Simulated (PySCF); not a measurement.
Ligand exchange on a metal centre used in film growth or etching (Hf CH3-Br). All species are isolated molecules in the gas phase. One relaxed conformer stands for each flexible species; it need not be the lowest.

All values below come from PBE-D3(BJ)/def2-TZVP // r2SCAN-D4/def2-SVP run with PySCF. All candidates: neutral, multiplicity 1. 

```json
{
 "HOMO": "-6.47 eV",
 "HOMO–LUMO gap": "4.40 eV",
 "LUMO": "-2.06 eV"
}
```

### Question
Say which member has these values.
A) [Hf(CH3)2(Br)2]
B) [Hf(Br)4]
C) [Hf(CH3)(Br)3]
D) [Hf(CH3)3(Br)]

### Answer
D, [Hf(CH3)3(Br)]. The others give [Hf(Br)4]: -7.65 eV, 4.48 eV, -3.17 eV; [Hf(CH3)(Br)3]: -7.25 eV, 4.42 eV, -2.83 eV; [Hf(CH3)2(Br)2]: -6.82 eV, 4.35 eV, -2.47 eV
